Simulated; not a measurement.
The lawrencium ion Lr15+, 88 electrons, occupied as [Hg] 5f8.

Calculated with a radial shooting solver on a logarithmic mesh with Libxc functionals: Dirac Kohn-Sham, RPBE, spin-unpolarised, spherical densities, point nucleus; open shells fill j = l - 1/2 first.

Energy parts (Ry):
part                        energy
total                  -75434.6366
kinetic                100375.9512
electron-nucleus      -200315.5861
Hartree                 25674.5744
exchange-correlation    -1169.5761

Orbitals (lengths in bohr, moments of r in powers of bohr):
\begin{tabular}{lrrr}
orbital & occ. & eigenvalue (Ry) & <r> \\ \hline
1s1/2 & 2 & -11329.82 & 0.01138 \\
2s1/2 & 2 & -2230.697 & 0.04689 \\
2p1/2 & 2 & -2157.100 & 0.03730 \\
2p3/2 & 4 & -1653.919 & 0.04918 \\
3s1/2 & 2 & -598.4155 & 0.1231 \\
3p1/2 & 2 & -565.4014 & 0.1149 \\
3p3/2 & 4 & -446.0305 & 0.1361 \\
3d3/2 & 4 & -397.0611 & 0.1165 \\
3d5/2 & 6 & -374.7577 & 0.1225 \\
4s1/2 & 2 & -177.6951 & 0.2649 \\
4p1/2 & 2 & -162.4306 & 0.2617 \\
4p3/2 & 4 & -129.5424 & 0.3015 \\
4d3/2 & 4 & -106.3604 & 0.2943 \\
4d5/2 & 6 & -100.6420 & 0.3055 \\
4f5/2 & 6 & -70.12417 & 0.2866 \\
4f7/2 & 8 & -68.50466 & 0.2919 \\
5s1/2 & 2 & -57.63665 & 0.5320 \\
5p1/2 & 2 & -51.22434 & 0.5457 \\
5p3/2 & 4 & -42.30321 & 0.6236 \\
5d3/2 & 4 & -33.02756 & 0.6664 \\
5d5/2 & 6 & -31.66562 & 0.6895 \\
6s1/2 & 2 & -23.81434 & 1.035 \\
5f5/2 & 6 & -20.82036 & 0.8003 \\
5f7/2 & 2 & -20.53919 & 0.8125 \\
\end{tabular}

The highest occupied level is 5f7/2 at -279.45 eV. The density falls to 0.001 e/bohr^3 at r = 2.11 bohr.

The calculation behind this needed 0.26 s of wall time on one thread of Arm Neoverse N1. The host was shared with other jobs.
